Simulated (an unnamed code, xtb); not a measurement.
## Relative energy of two isomers of C3H4F3NO

Structure I is `CNC(=O)C(F)(F)F`, a singlet and structure II is `O=CNCC(F)(F)F`, a singlet. Both are isolated molecules in the gas phase, relaxed with PBE0-D3(BJ)/def2-SVP; the shapes shown needn't be the lowest conformers.

I (Å):

```xyz
12

C    -2.4012   -2.3194    2.5197
C    -1.3739   -1.0030    0.7440
C    -1.6090   -0.3688   -0.6420
F    -2.8513   -0.5976   -1.1026
F    -1.4366    0.9438   -0.5785
F    -0.7530   -0.8663   -1.5230
N    -2.4390   -1.6645    1.2383
O    -0.2964   -0.8740    1.2765
H    -3.1500   -1.8965    3.2076
H    -2.5811   -3.4014    2.4217
H    -1.4011   -2.1629    2.9439
H    -3.2842   -1.6941    0.6830
```

II (Å):

```xyz
12

C    -3.0634   -2.5433    1.9734
C    -1.3438   -0.9985    1.1934
C    -1.5716   -0.2400   -0.0954
F    -0.9262    0.9254   -0.0743
F    -2.8618    0.0002   -0.3113
F    -1.1137   -0.9415   -1.1439
N    -1.9858   -2.2774    1.1825
O    -3.5259   -1.7810    2.7855
H    -3.4681   -3.5674    1.7960
H    -1.6954   -2.9671    0.5008
H    -0.2557   -1.0807    1.3443
H    -1.7731   -0.4182    2.0222
```

Runs give these differences E(II) − E(I): GFN2-xTB −1.0 kcal/mol; HF/STO-3G −0.7 kcal/mol (at GFN2-xTB geometries); r2SCAN-D4/def2-SVP −2.6 kcal/mol (at GFN2-xTB geometries).

Question: Estimate E(II) − E(I) at the level CCSD(T)/def2-SVP + ΔMP2/def2-TZVPP.

Answer: Calculated at CCSD(T)/def2-SVP + ΔMP2/def2-TZVPP: E(II) − E(I) = −4.1 kcal/mol, so structure II lies lower.

How the difference moves with the method:

```json
{"level": "GFN2-xTB", "geometry": "GFN2-xTB", "E(II) − E(I) (kcal/mol)": "−1.0", "departure from the last row (kcal/mol)": "+3.2", "job, with rough time for the two": "optimisation"}
{"level": "HF/STO-3G", "geometry": "GFN2-xTB", "E(II) − E(I) (kcal/mol)": "−0.7", "departure from the last row (kcal/mol)": "+3.5", "job, with rough time for the two": "single point, 0.36 s"}
{"level": "r2SCAN-D4/def2-SVP", "geometry": "GFN2-xTB", "E(II) − E(I) (kcal/mol)": "−2.6", "departure from the last row (kcal/mol)": "+1.5", "job, with rough time for the two": "single point, 3.4 s"}
{"level": "PBE0-D3(BJ)/def2-SVP", "geometry": "PBE0-D3(BJ)/def2-SVP", "E(II) − E(I) (kcal/mol)": "−3.2", "departure from the last row (kcal/mol)": "+0.9", "job, with rough time for the two": "optimisation, 41 s"}
{"level": "HF/def2-SVP", "geometry": "PBE0-D3(BJ)/def2-SVP", "E(II) − E(I) (kcal/mol)": "−6.1", "departure from the last row (kcal/mol)": "−2.0", "job, with rough time for the two": "part of the CCSD(T) run"}
{"level": "MP2/def2-SVP", "geometry": "PBE0-D3(BJ)/def2-SVP", "E(II) − E(I) (kcal/mol)": "−3.6", "departure from the last row (kcal/mol)": "+0.5", "job, with rough time for the two": "part of the CCSD(T) run"}
{"level": "CCSD(T)/def2-SVP", "geometry": "PBE0-D3(BJ)/def2-SVP", "E(II) − E(I) (kcal/mol)": "−4.0", "departure from the last row (kcal/mol)": "+0.1", "job, with rough time for the two": "single point"}
{"level": "CCSD(T)/def2-SVP + ΔMP2/def2-TZVPP", "geometry": "PBE0-D3(BJ)/def2-SVP", "E(II) − E(I) (kcal/mol)": "−4.1", "departure from the last row (kcal/mol)": "", "job, with rough time for the two": "single point, 78 s"}
```

As drawn, both hold the same kinds of bond in the same numbers. Structure I has 1 methyl group, II 0.

The levels shown agree on the order. The largest departure from CCSD(T)/def2-SVP + ΔMP2/def2-TZVPP is that of HF/STO-3G, 3.5 kcal/mol. A small imaginary or near-zero mode remains, so no thermal terms are given. The last row adds to CCSD(T) the change of the MP2 difference between the two basis sets, here −0.1 kcal/mol.

The correlated steps freeze 8 core orbitals. Run with the unnamed code, xtb 6.7.1; the last row on 4 threads of Arm Neoverse V1 on a shared host.
